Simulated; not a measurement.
Consider the ligand exchange at the Si–C bond: `BC(=C)[SiH2][SiH3]` + `O=CO` → `O=CO[SiH2][SiH3]` + `BC=C`.

Calculated with an electronic-structure code (gas phase, PBE0-D4/def2-TZVP geometries, no zero-point term in ΔE). CBS: MP2 limit from def2 TZ/QZ plus the TZ coupled-cluster correction, frozen cores. This one scheme is used for every species. Functionals use def2-TZVPP. B3LYP here is the variant with VWN-RPA as its local correlation; programs differ in this. One conformer a species, not always the lowest.

Question: Is it downhill or uphill in electronic energy at CCSD(T)/CBS, and by how much? (An estimate is asked.)

Answer: Computed: Downhill: ΔE = -78.2 kJ/mol.

Question: What do these levels give: PBE, B3LYP, HF/def2-TZVPP, MP2/def2-TZVPP, CCSD/def2-TZVPP, CCSD(T)/def2-TZVPP? (Best estimate.)

Answer: The calculation gave: PBE -66.8, B3LYP -81.4, HF/def2-TZVPP -93.0, MP2/def2-TZVPP -75.2, CCSD/def2-TZVPP -79.2, CCSD(T)/def2-TZVPP -76.7 kJ/mol.

Largest T1 diagnostic among the species: 0.016.

The D4 term adds +3.1 kJ/mol with B3LYP and +2.1 kJ/mol with PBE0; it sums over pairs of atoms, weighted by their polarisabilities, and B3LYP, whose exchange is more repulsive, gets the larger term. In def2-TZVPP, CCSD(T) changes the Hartree–Fock value by +16.2 kJ/mol (the triples alone add +2.4 kJ/mol) and MP2 changes it by +17.8 kJ/mol.

Wall times of runs on species here (5 to 14 atoms): PBE0-D4/def2-TZVPP single point (4 runs), 1.6 to 5.5 s each; CCSD(T)/def2-TZVPP single point (4 runs), 11 s to 17 min each. They ran on 2 to 4 threads of AMD EPYC or Arm Neoverse V1 (where recorded). Some hosts were shared with other jobs. The program was a development build.
